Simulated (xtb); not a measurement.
xtb input (GFN2-xTB):

```bash
xtb mol.xyz --gfn 2 --sp --chrg 0 --uhf 0
```
mol.xyz:
```
4

Ga    -0.00000000    -0.00000000     0.00000000
F     -1.47532135    -0.91056668     0.00813003
F      0.01674986     1.61779287    -0.62308629
F      1.45857148    -0.70722619     0.61495626
```

Output:

```
           -------------------------------------------------
          |                Calculation Setup                |
           -------------------------------------------------

           -------------------------------------------------
          |                 G F N 2 - x T B                 |
           -------------------------------------------------

        Reference                      10.1021/acs.jctc.8b01176
      * Hamiltonian:
        H0-scaling (s, p, d)           1.850000    2.230000    2.230000
        zeta-weighting                 0.500000
      * Dispersion:
        s8                             2.700000
        a1                             0.520000
        a2                             5.000000
        s9                             5.000000
      * Repulsion:
        kExp                           1.500000    1.000000
        rExp                           1.000000
      * Coulomb:
        alpha                          2.000000
        third order                    shell-resolved
        anisotropic                    true
        a3                             3.000000
        a5                             4.000000
        cn-shift                       1.200000
        cn-exp                         4.000000
        max-rad                        5.000000

          ...................................................
          :                      SETUP                      :
          :.................................................:
          :  # basis functions                  22          :
          :  # atomic orbitals                  21          :
          :  # shells                            9          :
          :  # electrons                        24          :
          :  max. iterations                   250          :
          :  Hamiltonian                  GFN2-xTB          :
          :  restarted?                      false          :
          :  GBSA solvation                  false          :
          :  PC potential                    false          :
          :  electronic temp.          300.0000000     K    :
          :  accuracy                    1.0000000          :
          :  -> integral cutoff          0.2500000E+02      :
          :  -> integral neglect         0.1000000E-07      :
          :  -> SCF convergence          0.1000000E-05 Eh   :
          :  -> wf. convergence          0.1000000E-03 e    :
          :  Broyden damping             0.4000000          :
          :  net charge                          0          :
          :  unpaired electrons                  0          :
          ...................................................

 iter      E             dE          RMSdq      gap      omega  full diag
   1    -15.5184945 -0.155185E+02  0.199E+01    4.51       0.0  T
   2    -15.5490547 -0.305603E-01  0.100E+01    3.69       1.0  T
   3    -15.5461591  0.289559E-02  0.367E+00    4.17       1.0  T
   4    -15.5508358 -0.467661E-02  0.177E-01    3.87       1.0  T
   5    -15.5509002 -0.644847E-04  0.176E-01    3.94       1.0  T
   6    -15.5509522 -0.519953E-04  0.249E-02    3.92       2.0  T
   7    -15.5509518  0.477489E-06  0.257E-02    3.92       1.9  T
   8    -15.5509528 -0.104442E-05  0.140E-03    3.92      35.7  T
   9    -15.5509528 -0.453963E-08  0.501E-04    3.92      99.9  T
  10    -15.5509528 -0.545830E-09  0.239E-05    3.92    2094.0  T

   *** convergence criteria satisfied after 10 iterations ***

         #    Occupation            Energy/Eh            Energy/eV
      -------------------------------------------------------------
         1        2.0000           -0.8810233             -23.9739
       ...           ...                  ...                  ...
         6        2.0000           -0.5715354             -15.5523
         7        2.0000           -0.5641322             -15.3508
         8        2.0000           -0.5629936             -15.3198
         9        2.0000           -0.5629936             -15.3198
        10        2.0000           -0.5559775             -15.1289
        11        2.0000           -0.5559775             -15.1289
        12        2.0000           -0.5536657             -15.0660 (HOMO)
        13                         -0.4097411             -11.1496 (LUMO)
        14                         -0.1688955              -4.5959
        15                         -0.0232574              -0.6329
        16                         -0.0232574              -0.6329
        17                         -0.0197319              -0.5369
       ...                                ...                  ...
        21                          0.8827847              24.0218
      -------------------------------------------------------------
                  HL-Gap            0.1439246 Eh            3.9164 eV
             Fermi-level           -0.4817034 Eh          -13.1078 eV

 SCC (total)                   0 d,  0 h,  0 min,  0.005 sec
 SCC setup                      ...        0 min,  0.000 sec (  3.418%)
 Dispersion                     ...        0 min,  0.000 sec (  0.962%)
 classical contributions        ...        0 min,  0.000 sec (  0.570%)
 integral evaluation            ...        0 min,  0.001 sec ( 14.793%)
 iterations                     ...        0 min,  0.003 sec ( 53.448%)
 molecular gradient             ...        0 min,  0.001 sec ( 20.594%)
 printout                       ...        0 min,  0.000 sec (  5.726%)

         :::::::::::::::::::::::::::::::::::::::::::::::::::::
         ::                     SUMMARY                     ::
         :::::::::::::::::::::::::::::::::::::::::::::::::::::
         :: total energy             -15.539606986786 Eh    ::
         :: gradient norm              0.000533344145 Eh/a0 ::
         :: HOMO-LUMO gap              3.916388613418 eV    ::
         ::.................................................::
         :: SCC energy               -15.550952678182 Eh    ::
         :: -> isotropic ES            0.056762062521 Eh    ::
         :: -> anisotropic ES          0.001739318305 Eh    ::
         :: -> anisotropic XC         -0.003454584850 Eh    ::
         :: -> dispersion             -0.001257749128 Eh    ::
         :: repulsion energy           0.011345691396 Eh    ::
         :: add. restraining           0.000000000000 Eh    ::
         :: total charge              -0.000000000000 e     ::
         :::::::::::::::::::::::::::::::::::::::::::::::::::::

           -------------------------------------------------
          |                Property Printout                |
           -------------------------------------------------

    * Orbital Energies and Occupations

         #    Occupation            Energy/Eh            Energy/eV
      -------------------------------------------------------------
         1        2.0000           -0.8810233             -23.9739
         2        2.0000           -0.8678917             -23.6165
         3        2.0000           -0.8678917             -23.6165
         4        2.0000           -0.6407307             -17.4352
         5        2.0000           -0.5715354             -15.5523
         6        2.0000           -0.5715354             -15.5523
         7        2.0000           -0.5641322             -15.3508
         8        2.0000           -0.5629936             -15.3198
         9        2.0000           -0.5629936             -15.3198
        10        2.0000           -0.5559775             -15.1289
        11        2.0000           -0.5559775             -15.1289
        12        2.0000           -0.5536657             -15.0660 (HOMO)
        13                         -0.4097411             -11.1496 (LUMO)
        14                         -0.1688955              -4.5959
Note: The following floating-point exceptions are signalling: IEEE_DENORMAL
normal termination of xtb
        15                         -0.0232574              -0.6329
        16                         -0.0232574              -0.6329
        17                         -0.0197319              -0.5369
        18                         -0.0197319              -0.5369
        19                          0.2411547               6.5622
        20                          0.8827847              24.0218
        21                          0.8827847              24.0218
      -------------------------------------------------------------
                  HL-Gap            0.1439246 Eh            3.9164 eV
             Fermi-level           -0.4817034 Eh          -13.1078 eV

     #   Z          covCN         q      C6AA      α(0)
     1  31 Ga       2.080     0.397   208.779    32.405
     2   9 F        0.693    -0.132    10.573     3.839
     3   9 F        0.693    -0.132    10.573     3.839
     4   9 F        0.693    -0.132    10.573     3.839

 Mol. C6AA /au·bohr⁶  :        544.824023
 Mol. C8AA /au·bohr⁸  :      35663.916263
 Mol. α(0) /au        :         43.922652

Wiberg/Mayer (AO) data.
largest (>0.10) Wiberg bond orders for each atom

 ---------------------------------------------------------------------------
     #   Z sym  total        # sym  WBO       # sym  WBO       # sym  WBO
 ---------------------------------------------------------------------------
     1  31 Ga   3.522 --     4 F    1.174     3 F    1.174     2 F    1.174
     2   9 F    1.425 --     1 Ga   1.174     3 F    0.126     4 F    0.126
     3   9 F    1.425 --     1 Ga   1.174     2 F    0.126     4 F    0.126
     4   9 F    1.425 --     1 Ga   1.174     2 F    0.126     3 F    0.126
 ---------------------------------------------------------------------------

Topologies differ in total number of bonds
Writing topology from bond orders to xtbtopo.mol

molecular dipole:
                 x           y           z       tot (Debye)
 q only:        0.000       0.000       0.000
   full:        0.000       0.000       0.000       0.000
molecular quadrupole (traceless):
                xx          xy          yy          xz          yz          zz
 q only:       -0.921      -0.240      -0.667      -0.620       1.028       1.588
  q+dip:       -1.361      -0.355      -0.986      -0.916       1.520       2.347
   full:       -2.687      -0.701      -1.947      -1.810       3.001       4.633

           -------------------------------------------------
          | TOTAL ENERGY              -15.539606986786 Eh   |
          | GRADIENT NORM               0.000533344145 Eh/α |
          | HOMO-LUMO GAP               3.916388613418 eV   |
           -------------------------------------------------

------------------------------------------------------------------------
------------------------------------------------------------------------
 total:
 SCF:
```
